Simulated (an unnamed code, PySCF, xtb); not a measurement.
Gas-phase reaction R1 → P1, each structure at its B3LYP-D3(BJ)/def2-TZVP stationary point, reached from a drawn start; harmonic modes at that level show minima.
R1, BClH6OSi (SMILES BO[SiH3].Cl) (charge 0, multiplicity 1):
```xyz
10

Si    -1.352     0.281     0.313
O      0.279     0.023     0.018
B      1.397     0.569     0.556
H     -1.929    -1.006     0.742
H     -1.960     0.730    -0.953
H     -1.496     1.308     1.366
H      1.298     1.401     1.410
H      2.451     0.190     0.148
Cl     0.690    -2.200    -2.264
H      0.623    -1.296    -1.338
```
P1, BClH6OSi (SMILES BCl.O[SiH3]) (charge 0, multiplicity 1):
```xyz
10

Cl    -1.01670    -1.40926     1.22820
B     -1.38895    -0.60331    -0.36677
H     -1.49957    -1.34236    -1.29033
H     -2.01052     0.40588    -0.28947
Si     1.16010     0.44179    -0.20450
O      0.86625     1.19049     1.20943
H      1.72518     1.43846    -1.12874
H     -0.13964    -0.00077    -0.89860
H      1.93864    -0.80514    -0.12105
H      0.36531     0.68422     1.86183
```

P less R. No zero-point or thermal terms. One arrangement of each flexible species, with no search for the lowest. No counterpoise correction.

Frozen-core correlation throughout. CBS: X⁻³ extrapolation of the correlation energy, Hartree–Fock from the larger set.

Run with the unnamed code (Gaussian basis) for Hartree–Fock, density functionals and correlated methods; PySCF for the D3/D4 terms; xtb for the GFN methods. No computed number here is a measurement.

The comparison value is 0.443 eV (MP2/CBS(aug-cc-pV(T+d)Z, aug-cc-pV(Q+d)Z) + ΔCCSD(T)/aug-cc-pV(T+d)Z). It is a level with limits of its own, not the exact answer.

Question: Order these levels by how close they come to the comparison value for the reaction energy, closest first: revPBE-D3(BJ)/def2-TZVPPD, B97M-V/def2-TZVPPD, HF/aug-cc-pV(Q+d)Z, r2SCAN-D4/def2-TZVPPD, GFN1-xTB. Give each level's value less the comparison value.

Answer: B97M-V/def2-TZVPPD (-0.088 eV), GFN1-xTB (-0.100 eV), r2SCAN-D4/def2-TZVPPD (-0.170 eV), revPBE-D3(BJ)/def2-TZVPPD (-0.218 eV), HF/aug-cc-pV(Q+d)Z (0.433 eV)

The unnamed code is a program for electronic structure.
